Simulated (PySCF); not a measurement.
Someone meant to run PBE0/6-31G run with PySCF on CH₆BeGeO, singlet, at a GFN2-xTB geometry (such geometries of metal compounds can be far from the true shape).

PySCF was given this input:
```python
from pyscf import gto, scf, dft

mol = gto.Mole()
mol.atom = '''
    Be   -0.37877050   -0.16709635   -0.58893325
    O    -1.09479227   -0.48297265   -1.70224338
    C    -1.81834204   -0.80216996   -2.82725845
    H    -2.54186154   -0.01056088   -3.04470040
    H    -1.14785005   -0.91495232   -3.68465394
    H    -2.35696769   -1.74200720   -2.67235596
    Ge    0.74471562    0.32853472    1.15792490
    H     1.24082627   -0.77225713    2.05342298
    H     2.03912712    1.07937027    1.01464145
    H     0.11929856    1.19248250    2.21727990
'''
mol.basis = '6-31g'
mol.verbose = 4
mol.build()

mf = dft.RKS(mol)
mf.xc = '25*HF + 0.75*PBE, PBE'
mf.kernel()
```

The log (banner, timings and long lists left out):

```
PySCF version 2.14.0

[INPUT] verbose = 4
[INPUT] num. atoms = 10
[INPUT] num. electrons = 56
[INPUT] charge = 0
[INPUT] spin (= nelec alpha-beta = 2S) = 0
[INPUT] symmetry False subgroup None
[INPUT] Mole.unit = angstrom
[INPUT] Symbol           X                Y                Z      unit          X                Y                Z       unit  Magmom
[...]
nuclear repulsion = 195.969769386689
number of shells = 38
number of NR pGTOs = 180
number of NR cGTOs = 66
basis = 6-31g
ecp = {}

******** <class 'pyscf.dft.rks.RKS'> ********
method = RKS
initial guess = minao
damping factor = 0
level_shift factor = 0
DIIS = <class 'pyscf.scf.diis.CDIIS'>
diis_start_cycle = 1
diis_space = 8
diis_damp = 0
SCF conv_tol = 1e-09
SCF conv_tol_grad = None
SCF max_cycles = 50
direct_scf = True
direct_scf_tol = 1e-13
XC library pyscf.dft.libxc version 7.1.2
    S. Lehtola, C. Steigemann, M. J. T. Oliveira, and M. A. L. Marques,  SoftwareX 7, 1–5 (2018)
XC functionals = 25*HF + 0.75*PBE, PBE
    J. P. Perdew, K. Burke, and M. Ernzerhof,  Phys. Rev. Lett. 77, 3865 (1996)
    J. P. Perdew, K. Burke, and M. Ernzerhof,  Phys. Rev. Lett. 78, 1396 (1997)
    J. P. Perdew, K. Burke, and M. Ernzerhof,  Phys. Rev. Lett. 77, 3865 (1996)
    J. P. Perdew, K. Burke, and M. Ernzerhof,  Phys. Rev. Lett. 78, 1396 (1997)
radial grids:
    Treutler-Ahlrichs [JCP 102, 346 (1995); DOI:10.1063/1.469408] (M4) radial grids

becke partition: Becke, JCP 88, 2547 (1988); DOI:10.1063/1.454033
pruning grids: <function nwchem_prune>
grids dens level: 3
symmetrized grids: False
atomic radii adjust function: <function treutler_atomic_radii_adjust>
small_rho_cutoff = 0
Set gradient conv threshold to 3.16228e-05
Initial guess from minao.
tot grids = 121416
init E= -4575.62506840128
[...]
cycle= 1 E= -4753.4191571586  delta_E= -178  |g|= 52.5  |ddm|= 5.38
[...]
cycle= 2 E= -4807.55835680771  delta_E= -54.1  |g|= 28.1  |ddm|= 3.96
[...]
cycle= 3 E= -4840.57794647689  delta_E=  -33  |g|=   17  |ddm|= 5.47
[...]
cycle= 4 E= -4855.8757556213  delta_E= -15.3  |g|= 7.25  |ddm|= 4.88
[...]
cycle= 5 E= -4858.580252404  delta_E= -2.7  |g|= 3.45  |ddm|= 1.95
[...]
cycle= 6 E= -4859.5262669813  delta_E= -0.946  |g|= 2.25  |ddm|= 1.14
[...]
cycle= 7 E= -4860.14071899723  delta_E= -0.614  |g|= 1.48  |ddm|=  1.2
[...]
cycle= 8 E= -4860.38607074106  delta_E= -0.245  |g|= 0.927  |ddm|= 0.955
[...]
cycle= 9 E= -4860.49397025604  delta_E= -0.108  |g|= 0.467  |ddm|= 0.753
[...]
cycle= 10 E= -4860.51820375205  delta_E= -0.0242  |g|= 0.249  |ddm|= 0.411
[...]
cycle= 11 E= -4860.52433593026  delta_E= -0.00613  |g|= 0.102  |ddm|= 0.219
[...]
cycle= 12 E= -4860.52536140756  delta_E= -0.00103  |g|= 0.043  |ddm|= 0.0878
[...]
cycle= 13 E= -4860.52548772801  delta_E= -0.000126  |g|= 0.0177  |ddm|= 0.0245
[...]
cycle= 14 E= -4860.52552861577  delta_E= -4.09e-05  |g|= 0.0133  |ddm|= 0.0125
[...]
cycle= 15 E= -4860.52555292624  delta_E= -2.43e-05  |g|= 0.00774  |ddm|= 0.0126
[...]
cycle= 16 E= -4860.52556193738  delta_E= -9.01e-06  |g|= 0.00249  |ddm|= 0.0082
[...]
cycle= 17 E= -4860.52556290428  delta_E= -9.67e-07  |g|= 0.000368  |ddm|= 0.00374
[...]
cycle= 18 E= -4860.52556291243  delta_E= -8.15e-09  |g|= 9.75e-05  |ddm|= 0.000285
[...]
cycle= 19 E= -4860.52556291305  delta_E= -6.2e-10  |g|= 8.41e-05  |ddm|= 6.09e-05
[...]
cycle= 20 E= -4860.52556291339  delta_E= -3.4e-10  |g|= 8.56e-05  |ddm|= 1.18e-05
[...]
cycle= 21 E= -4860.52556291259  delta_E= 7.95e-10  |g|= 8.13e-05  |ddm|= 2.86e-05
[...]
cycle= 22 E= -4860.52556290898  delta_E= 3.61e-09  |g|= 5.93e-05  |ddm|= 0.000167
[...]
cycle= 23 E= -4860.52556290846  delta_E= 5.24e-10  |g|= 5.66e-05  |ddm|= 4.56e-05
[...]
cycle= 24 E= -4860.52556290871  delta_E= -2.51e-10  |g|= 5.58e-05  |ddm|= 1.6e-05
[...]
cycle= 25 E= -4860.52556290912  delta_E= -4.15e-10  |g|= 5.54e-05  |ddm|= 1.76e-05
[...]
cycle= 26 E= -4860.52556291114  delta_E= -2.02e-09  |g|= 5.37e-05  |ddm|= 8.27e-05
[...]
cycle= 27 E= -4860.52556291495  delta_E= -3.81e-09  |g|= 4.98e-05  |ddm|= 0.000164
[...]
cycle= 28 E= -4860.52556292964  delta_E= -1.47e-08  |g|= 2.76e-05  |ddm|= 0.000903
[...]
cycle= 29 E= -4860.52556293332  delta_E= -3.68e-09  |g|= 1.49e-05  |ddm|= 0.000552
[...]
cycle= 30 E= -4860.52556293359  delta_E= -2.66e-10  |g|= 1.05e-05  |ddm|= 0.00011
[...]
Extra cycle  E= -4860.52556293359  delta_E= -7.28e-12  |g|= 8.99e-06  |ddm|= 1.31e-06
converged SCF energy = -4860.52556293359
```

**Question.** What went wrong, and how is it mended?

**Answer.** Exact exchange was typed in per cent. The run ends without an error, but with the wrong result: -4860.52556 Eh against -2207.90704 Eh for the correct input (-2652.62 Eh). Signs: functional in use 25*HF + 0.75*PBE, PBE in place of pbe0. Mend: '0.25*HF + 0.75*PBE, PBE'.
```diff
 mf = dft.RKS(mol)
-mf.xc = '25*HF + 0.75*PBE, PBE'
+mf.xc = 'pbe0'
 mf.kernel()
```
